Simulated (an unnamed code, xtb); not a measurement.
# Ranking isomers of C6H9N

11 gas-phase structures of C6H9N, from a drawn sample of its isomers (lower ones may exist). Each was relaxed with GFN2-xTB; where two conformers were screened, the lower at r2SCAN-D4/def2-SVP is listed:

A. `[H]/N=C\C=C(/C)C=C`, a singlet
B. `C=C1C=NCCC1`, a singlet
C. `N[C@@H]1[C@H]2C=CC[C@@H]12`, a singlet
D. `C1=CCCCN=C1`, a singlet
E. `[H]/N=C\[C@H]1C=C(C)C1`, a singlet
F. `C[C@@H]1C=CC=NC1`, a singlet
G. `N#CCCC1CC1`, a singlet
H. `Cc1ccc(C)[nH]1`, a singlet
I. `[H]/N=C/[C@H]1C=C(C)C1`, a singlet
J. `C=C1C=N[C@@H]1CC`, a singlet
K. `C=CN=C1CCC1`, a singlet

Make a reasoned guess at their ranking by r2SCAN-D4/def2-SVP single-point energy.

Calculated order at r2SCAN-D4/def2-SVP: H (0.0), B (105.1), F (113.4), D (123.5), G (142.3), C (163.4), A (166.2), K (199.3), I (213.9), E (215.9), J (227.5) kJ/mol. Less than 1 kcal/mol parts C and A; I and E, so the order within those pairs means little.

Energies above the lowest of each column, in kJ/mol; the last columns are at B3LYP-D3(BJ)/def2-SVP geometries and were run for some of them only (a dash: not run or not comparable):

```json
{"structure": "H", "GFN2-xTB": "0.0", "HF/STO-3G": "0.0", "r2SCAN-D4/def2-SVP": "0.0", "B3LYP-D3(BJ)/def2-SVP": "0.0", "CCSD(T)/def2-SVP + ΔMP2/def2-TZVPP": "0.0"}
{"structure": "B", "GFN2-xTB": "100.4", "HF/STO-3G": "73.6", "r2SCAN-D4/def2-SVP": "105.1", "B3LYP-D3(BJ)/def2-SVP": "94.0", "CCSD(T)/def2-SVP + ΔMP2/def2-TZVPP": "79.7"}
{"structure": "F", "GFN2-xTB": "103.5", "HF/STO-3G": "76.0", "r2SCAN-D4/def2-SVP": "113.4", "B3LYP-D3(BJ)/def2-SVP": "100.8", "CCSD(T)/def2-SVP + ΔMP2/def2-TZVPP": "83.7"}
{"structure": "D", "GFN2-xTB": "116.4", "HF/STO-3G": "96.6", "r2SCAN-D4/def2-SVP": "123.5", "B3LYP-D3(BJ)/def2-SVP": "109.7", "CCSD(T)/def2-SVP + ΔMP2/def2-TZVPP": "101.2"}
{"structure": "G", "GFN2-xTB": "164.9", "HF/STO-3G": "70.5", "r2SCAN-D4/def2-SVP": "142.3", "B3LYP-D3(BJ)/def2-SVP": "132.9", "CCSD(T)/def2-SVP + ΔMP2/def2-TZVPP": "97.4"}
{"structure": "C", "GFN2-xTB": "147.5", "HF/STO-3G": "138.9", "r2SCAN-D4/def2-SVP": "163.4", "B3LYP-D3(BJ)/def2-SVP": "168.3", "CCSD(T)/def2-SVP + ΔMP2/def2-TZVPP": "–"}
{"structure": "A", "GFN2-xTB": "229.6", "HF/STO-3G": "278.8", "r2SCAN-D4/def2-SVP": "166.2", "B3LYP-D3(BJ)/def2-SVP": "–", "CCSD(T)/def2-SVP + ΔMP2/def2-TZVPP": "–"}
{"structure": "K", "GFN2-xTB": "167.5", "HF/STO-3G": "186.4", "r2SCAN-D4/def2-SVP": "199.3", "B3LYP-D3(BJ)/def2-SVP": "–", "CCSD(T)/def2-SVP + ΔMP2/def2-TZVPP": "–"}
{"structure": "I", "GFN2-xTB": "223.8", "HF/STO-3G": "225.2", "r2SCAN-D4/def2-SVP": "213.9", "B3LYP-D3(BJ)/def2-SVP": "–", "CCSD(T)/def2-SVP + ΔMP2/def2-TZVPP": "–"}
{"structure": "E", "GFN2-xTB": "219.7", "HF/STO-3G": "222.0", "r2SCAN-D4/def2-SVP": "215.9", "B3LYP-D3(BJ)/def2-SVP": "–", "CCSD(T)/def2-SVP + ΔMP2/def2-TZVPP": "–"}
{"structure": "J", "GFN2-xTB": "234.4", "HF/STO-3G": "204.0", "r2SCAN-D4/def2-SVP": "227.5", "B3LYP-D3(BJ)/def2-SVP": "–", "CCSD(T)/def2-SVP + ΔMP2/def2-TZVPP": "–"}
```

Every level run on H puts it lowest or level with the lowest. CCSD(T)/def2-SVP + ΔMP2/def2-TZVPP orders those it was run on as H (0.0), B (79.7), F (83.7), G (97.4), D (101.2) kJ/mol. Less than 1 kcal/mol parts B and F; G and D, so the order within those pairs means little. Some further structures that were screened fall inside this span and aren't listed. Flexible structures stand in one conformer each, not always the lowest. Frequencies (GFN2-xTB) were run for B, D, F, G, H alone. ΔMP2 is the change of the MP2 energy from the smaller to the larger basis.

Over these structures GFN2-xTB departs from r2SCAN-D4/def2-SVP by 16.3 kJ/mol on average once a common shift is removed. The r2SCAN-D4/def2-SVP energy: about 2.3 s on a shared host (unnamed code).

Hardware used for the timed runs behind this: 2 threads of Intel Xeon Platinum 8488C (Sapphire Rapids). The machines were shared, and the unnamed code was a development build.
